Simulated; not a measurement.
Nudged elastic band run: BrFGeH4

input.yaml

```yaml
crystal:
  periodic: [false, false, false]
  atoms:
    - { symbol: Ge, position_ang: [0.396043, -0.186314, 0.006364] }
    - { symbol: H, position_ang: [0.781831, -0.601928, 1.443086] }
    - { symbol: H, position_ang: [1.59093, 0.379226, -0.796913] }
    - { symbol: F, position_ang: [-0.723791, 1.199533, 0.175527] }
    - { symbol: H, position_ang: [-0.383923, -1.273785, -0.765028] }
    - { symbol: Br, position_ang: [-3.081079, -0.103181, 1.936935] }
    - { symbol: H, position_ang: [-2.162609, 0.703851, 1.151829] }
basis:
  gaussian: { orbitals: def2-SVP }
hamiltonian:
  xc: pbe
  dispersion: d4
neb:
  order_check: false
  images: 7
  f_tol: 0.03
  max_iterations: 60
  final_atoms:
    - { symbol: Ge, position_ang: [-0.60825724, 0.4005156, -0.37740623] }
    - { symbol: H, position_ang: [0.47456899, -1.29554545, 2.40117191] }
    - { symbol: H, position_ang: [0.64126468, 1.05144658, 0.25531806] }
    - { symbol: F, position_ang: [-0.86899231, 1.19055633, -1.92240867] }
    - { symbol: H, position_ang: [-0.55570009, -1.11850923, -0.65198162] }
    - { symbol: Br, position_ang: [-2.44903347, 0.85983656, 0.94877239] }
    - { symbol: H, position_ang: [-0.21644856, -0.97089838, 2.49833416] }
  initial_path:
    images:
      - { positions_ang: [[0.396043, -0.186314, 0.006364], [0.781831, -0.601928, 1.443086], [1.59093, 0.379226, -0.796913], [-0.723791, 1.199533, 0.175527], [-0.383923, -1.273785, -0.765028], [-3.081079, -0.103181, 1.936935], [-2.162609, 0.703851, 1.151829]] }
      - { positions_ang: [[0.28940633, -0.12361398, -0.00282653], [0.60979806, -0.49776483, 1.54456819], [1.54175364, 0.32118305, -0.75654337], [-0.75751448, 1.27189723, 0.04367336], [-0.48565079, -1.23753012, -0.73891613], [-2.94370342, -0.0936595, 1.69729965], [-1.83668733, 0.47689015, 1.36454483]] }
      - { positions_ang: [[0.18276965, -0.06091396, -0.01201707], [0.43776511, -0.39360167, 1.64605038], [1.49257727, 0.26314009, -0.71617373], [-0.79123796, 1.34426147, -0.08818028], [-0.58737858, -1.20127523, -0.71280426], [-2.80632783, -0.08413799, 1.4576643], [-1.51076566, 0.24992929, 1.57726066]] }
      - { positions_ang: [[0.07613298, 0.00178606, -0.0212076], [0.26573217, -0.2894385, 1.74753258], [1.44340091, 0.20509714, -0.6758041], [-0.82496144, 1.4166257, -0.22003393], [-0.68910636, -1.16502035, -0.68669239], [-2.66895225, -0.07461649, 1.21802895], [-1.184844, 0.02296844, 1.78997649]] }
      - { positions_ang: [[-0.0305037, 0.06448607, -0.03039814], [0.09369922, -0.18527533, 1.84901477], [1.39422454, 0.14705419, -0.63543446], [-0.85868492, 1.48898994, -0.35188757], [-0.79083415, -1.12876547, -0.66058053], [-2.53157667, -0.06509499, 0.9783936], [-0.85892233, -0.20399241, 2.00269232]] }
      - { positions_ang: [[-0.17494208, 0.14849346, -0.11715016], [0.18891667, -0.46284286, 1.98705405], [1.20598458, 0.37315229, -0.41274633], [-0.86126177, 1.41438153, -0.74451784], [-0.73205064, -1.12620141, -0.6584308], [-2.51094087, 0.1661379, 0.9709883], [-0.69830388, -0.39571891, 2.12660278]] }
      - { positions_ang: [[-0.31938047, 0.23250084, -0.20390218], [0.28413411, -0.74041039, 2.12509334], [1.01774461, 0.59925038, -0.1900582], [-0.86383862, 1.33977313, -1.13714812], [-0.67326712, -1.12363735, -0.65628108], [-2.49030507, 0.39737078, 0.963583], [-0.53768544, -0.5874454, 2.25051324]] }
      - { positions_ang: [[-0.46381885, 0.31650822, -0.29065421], [0.37935155, -1.01797792, 2.26313262], [0.82950464, 0.82534848, 0.03262993], [-0.86641546, 1.26516473, -1.52977839], [-0.61448361, -1.12107329, -0.65413135], [-2.46966927, 0.62860367, 0.9561777], [-0.377067, -0.77917189, 2.3744237]] }
      - { positions_ang: [[-0.60825724, 0.4005156, -0.37740623], [0.47456899, -1.29554545, 2.40117191], [0.64126468, 1.05144658, 0.25531806], [-0.86899231, 1.19055633, -1.92240867], [-0.55570009, -1.11850923, -0.65198162], [-2.44903347, 0.85983656, 0.94877239], [-0.21644856, -0.97089838, 2.49833416]] }
```

Run as:

```bash
$ dft run input.yaml --threads 2 --pin off --max-ram 3072MiB --backend cpu --events-out ev --progress --plain --runs-dir out
```

Output, in part (warnings, iteration lines, the closing report on the highest movable image, with atoms numbered from 0):

```
NEB end point (image 0): max|allowed force component| = 1.563e-2 eV/Å (the criterion of neb.relax_end_points is 1.000e-2)
NEB end point (image 8): max|allowed force component| = 9.857e-3 eV/Å (the criterion of neb.relax_end_points is 1.000e-2)
NEB iter   1: max|band force component| = 7.561e0 eV/Å  barrier→ = 2.8243 eV  barrier← = 3.2248 eV  Δτ_max = 0.2000 Å  (221 SCF iters)
NEB iter   2: max|band force component| = 3.527e0 eV/Å  barrier→ = 1.8910 eV  barrier← = 2.2915 eV  Δτ_max = 0.2000 Å  (218 SCF iters)
NEB iter   3: max|band force component| = 1.351e0 eV/Å  barrier→ = 1.7111 eV  barrier← = 2.1116 eV  Δτ_max = 0.1989 Å  (201 SCF iters)
NEB iter   4: max|band force component| = 5.736e-1 eV/Å  barrier→ = 1.6386 eV  barrier← = 2.0391 eV  Δτ_max = 0.1873 Å  (197 SCF iters)
NEB iter   5: max|band force component| = 5.435e-1 eV/Å  barrier→ = 1.5170 eV  barrier← = 1.9175 eV  Δτ_max = 0.1052 Å  (188 SCF iters)
NEB iter   6: max|band force component| = 5.479e-1 eV/Å  barrier→ = 1.4916 eV  barrier← = 1.8921 eV  CI = image 4  Δτ_max = 0.1646 Å  (183 SCF iters)
NEB iter   7: max|band force component| = 4.617e-1 eV/Å  barrier→ = 1.5848 eV  barrier← = 1.9853 eV  CI = image 4  Δτ_max = 0.1340 Å  (187 SCF iters)
NEB iter   8: max|band force component| = 2.331e-1 eV/Å  barrier→ = 1.5755 eV  barrier← = 1.9760 eV  CI = image 4  Δτ_max = 0.1667 Å  (184 SCF iters)
NEB iter   9: max|band force component| = 4.513e-1 eV/Å  barrier→ = 1.5632 eV  barrier← = 1.9637 eV  CI = image 4  Δτ_max = 0.0836 Å  (186 SCF iters)
NEB iter  10: max|band force component| = 4.177e-1 eV/Å  barrier→ = 1.5556 eV  barrier← = 1.9561 eV  CI = image 4  Δτ_max = 0.0835 Å  (183 SCF iters)
NEB iter  11: max|band force component| = 1.645e-1 eV/Å  barrier→ = 1.5520 eV  barrier← = 1.9525 eV  CI = image 4  Δτ_max = 0.1665 Å  (181 SCF iters)
NEB iter  12: max|band force component| = 1.166e-1 eV/Å  barrier→ = 1.5495 eV  barrier← = 1.9500 eV  CI = image 4  Δτ_max = 0.0593 Å  (178 SCF iters)
NEB iter  13: max|band force component| = 9.350e-2 eV/Å  barrier→ = 1.5482 eV  barrier← = 1.9487 eV  CI = image 4  Δτ_max = 0.0474 Å  (186 SCF iters)
NEB iter  14: max|band force component| = 5.788e-2 eV/Å  barrier→ = 1.5473 eV  barrier← = 1.9478 eV  CI = image 4  Δτ_max = 0.0363 Å  (184 SCF iters)
NEB iter  15: max|band force component| = 3.949e-2 eV/Å  barrier→ = 1.5469 eV  barrier← = 1.9474 eV  CI = image 4  Δτ_max = 0.0315 Å  (188 SCF iters)
NEB iter  16: max|band force component| = 2.906e-2 eV/Å  barrier→ = 1.5466 eV  barrier← = 1.9471 eV  CI = image 4  Δτ_max = 0.0000 Å  (364 SCF iters)
Total energy: -129306.14531781 eV, -4751.9131935763 hartree
Atom 0 at    -0.174033     0.072554    -0.063018 Å, force     0.004839    -0.014894     0.029458 eV/Å
Atom 1 at     0.067896    -0.640907     1.559445 Å, force    -0.004053    -0.005872    -0.009350 eV/Å
Atom 2 at     1.303739     0.549236    -0.017652 Å, force    -0.000305     0.001508     0.003675 eV/Å
Atom 3 at    -0.882494     1.436891    -0.921756 Å, force    -0.008518     0.017565    -0.020281 eV/Å
Atom 4 at    -0.579899    -1.234542    -0.767888 Å, force    -0.002184    -0.001900    -0.002886 eV/Å
Atom 5 at    -2.442265     0.317503     1.568137 Å, force     0.000333    -0.001876    -0.001299 eV/Å
Atom 6 at    -0.875541    -0.383333     1.794533 Å, force     0.009889     0.005468     0.000682 eV/Å
Dipole moment:     0.529735    -0.381679    -0.014703 e Å
```

It converged. A vibrational analysis at the climbing image gives one clearly imaginary mode, 870i cm⁻¹: a first-order saddle point. The orbitals stay closed-shell, which can raise the energy where a bond breaks towards radicals; this wasn't checked here.

Final band (atoms are numbered from 1 in the order of the input):

| image | path coordinate (Å) | energy (eV) | Ge1–H2 (Å) | Br6–H7 (Å) | Ge1–Br6 (Å) |
| --- | --- | --- | --- | --- | --- |
| 0 | 0.00 | 0.00 | 1.54 | 1.45 | 3.98 |
| 1 | 0.87 | 0.11 | 1.55 | 1.44 | 4.06 |
| 2 | 1.73 | 0.25 | 1.56 | 1.44 | 4.02 |
| 3 | 2.60 | 0.56 | 1.58 | 1.47 | 3.40 |
| 4 | 3.47 | 1.55 | 1.79 | 1.73 | 2.80 |
| 5 | 4.08 | 0.67 | 2.12 | 2.10 | 2.49 |
| 6 | 4.69 | -0.09 | 2.53 | 2.44 | 2.35 |
| 7 | 5.30 | -0.36 | 2.98 | 2.84 | 2.32 |
| 8 | 5.91 | -0.40 | 3.43 | 3.28 | 2.31 |

Run time: 100 s on 2 threads of Intel(R) Xeon(R) 6975P-C (Granite Rapids), with other jobs on the host, peak memory 0.16 GiB.
